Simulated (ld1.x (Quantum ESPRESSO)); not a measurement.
**Logarithmic derivatives: Sm (Z = 62), TM**

Sm (Z = 62), norm-conserving Troullier–Martins (Kleinman–Bylander form), made with ld1.x (Quantum ESPRESSO) 7.5 (PBE, scalar-relativistic). Core [Kr] 4d10, reference 4f6 5s2 5p6 5d0 6s1.75 6p0.25. Waves: 5s (bound): rc 2.50 bohr; 5p (bound): rc 2.40 bohr; 5d (bound, empty): rc 4.72 bohr; 4f (bound): rc 1.65 bohr. Local part: all-electron potential smoothed inside 3.00 bohr (lloc = -2). Core correction: none.

Occupied shells without a wave of their own: 6p, 6s. They enter only through the test configuration that unscreens the potential.

The phase is arctan(r·u′/u) with u = r·R(r), unwrapped; energies in Ry, scanned from -5 to 5 Ry. A pole is an energy at which the radial function vanishes at the test radius. The pseudo phase is shifted by a multiple of π to meet the all-electron one at the reference energy, and phase errors are pseudo minus all-electron; the curves can meet again beyond the range given. Levels narrower than the energy grid can be missing from the lists of poles.

Problem. For each channel, where are the poles, and over which energies does the pseudopotential scatter like the atom?

Solution.

```json
{"channel": "s", "radius (bohr)": "5.10", "reference energy (Ry)": "-3.21", "poles, all-electron": "0.01, 2.10", "poles, pseudo": "0.04, 2.05, 4.81", "unbroken range about the reference energy with phases within 0.05 rad": "below -0.4", "phase error 1 Ry above the reference energy (rad)": "+0.000"}
{"channel": "p", "radius (bohr)": "5.10", "reference energy (Ry)": "-1.73", "poles, all-electron": "0.47, 2.73", "poles, pseudo": "0.51, 2.87", "unbroken range about the reference energy with phases within 0.05 rad": "below -0.2", "phase error 1 Ry above the reference energy (rad)": "+0.001"}
{"channel": "d", "radius (bohr)": "5.10", "reference energy (Ry)": "-0.14", "poles, all-electron": "-0.05, 1.40, 3.89", "poles, pseudo": "-0.04, 1.56, 4.50", "unbroken range about the reference energy with phases within 0.05 rad": "below 0.3", "phase error 1 Ry above the reference energy (rad)": "+0.077"}
{"channel": "f", "radius (bohr)": "5.10", "reference energy (Ry)": "-0.21", "poles, all-electron": "1.14, 2.96", "poles, pseudo": "1.23, 3.46", "unbroken range about the reference energy with phases within 0.05 rad": "below 0.4", "phase error 1 Ry above the reference energy (rad)": "+0.043"}
```

Phases in the p channel:

```json
{"E (Ry)": "-5.00", "all-electron": "1.481", "pseudo": "1.481"}
{"E (Ry)": "-4.74", "all-electron": "1.478", "pseudo": "1.478"}
{"E (Ry)": "-4.48", "all-electron": "1.476", "pseudo": "1.476"}
{"E (Ry)": "-4.22", "all-electron": "1.472", "pseudo": "1.472"}
{"E (Ry)": "-3.96", "all-electron": "1.469", "pseudo": "1.469"}
{"E (Ry)": "-3.70", "all-electron": "1.465", "pseudo": "1.465"}
{"E (Ry)": "-3.44", "all-electron": "1.461", "pseudo": "1.461"}
{"E (Ry)": "-3.18", "all-electron": "1.456", "pseudo": "1.456"}
{"E (Ry)": "-2.92", "all-electron": "1.451", "pseudo": "1.451"}
{"E (Ry)": "-2.66", "all-electron": "1.444", "pseudo": "1.444"}
{"E (Ry)": "-2.40", "all-electron": "1.437", "pseudo": "1.437"}
{"E (Ry)": "-2.14", "all-electron": "1.427", "pseudo": "1.427"}
{"E (Ry)": "-1.88", "all-electron": "1.415", "pseudo": "1.415"}
{"E (Ry)": "-1.62", "all-electron": "1.407", "pseudo": "1.407"}
{"E (Ry)": "-1.36", "all-electron": "1.385", "pseudo": "1.385"}
{"E (Ry)": "-1.10", "all-electron": "1.358", "pseudo": "1.358"}
{"E (Ry)": "-0.84", "all-electron": "1.315", "pseudo": "1.315"}
{"E (Ry)": "-0.58", "all-electron": "1.233", "pseudo": "1.234"}
{"E (Ry)": "-0.32", "all-electron": "0.996", "pseudo": "1.006"}
{"E (Ry)": "-0.06", "all-electron": "-0.475", "pseudo": "-0.375"}
{"E (Ry)": "0.20", "all-electron": "-1.386", "pseudo": "-1.361"}
{"E (Ry)": "0.46", "all-electron": "-1.566", "pseudo": "-1.549"}
{"E (Ry)": "0.72", "all-electron": "-1.665", "pseudo": "-1.645"}
{"E (Ry)": "0.98", "all-electron": "-1.774", "pseudo": "-1.739"}
{"E (Ry)": "1.24", "all-electron": "-2.024", "pseudo": "-1.911"}
{"E (Ry)": "1.50", "all-electron": "-3.474", "pseudo": "-2.710"}
{"E (Ry)": "1.76", "all-electron": "-4.398", "pseudo": "-4.252"}
{"E (Ry)": "2.02", "all-electron": "-4.570", "pseudo": "-4.523"}
{"E (Ry)": "2.28", "all-electron": "-4.643", "pseudo": "-4.616"}
{"E (Ry)": "2.54", "all-electron": "-4.687", "pseudo": "-4.668"}
{"E (Ry)": "2.80", "all-electron": "-4.722", "pseudo": "-4.704"}
{"E (Ry)": "3.06", "all-electron": "-4.753", "pseudo": "-4.734"}
{"E (Ry)": "3.32", "all-electron": "-4.789", "pseudo": "-4.765"}
{"E (Ry)": "3.58", "all-electron": "-4.838", "pseudo": "-4.802"}
{"E (Ry)": "3.84", "all-electron": "-4.931", "pseudo": "-4.858"}
{"E (Ry)": "4.10", "all-electron": "-5.239", "pseudo": "-4.977"}
{"E (Ry)": "4.36", "all-electron": "-7.036", "pseudo": "-5.514"}
{"E (Ry)": "4.62", "all-electron": "-7.597", "pseudo": "-7.333"}
{"E (Ry)": "4.88", "all-electron": "-7.717", "pseudo": "-7.647"}
```

The run behind this took 3 s (wall time) on one thread (processor not recorded).
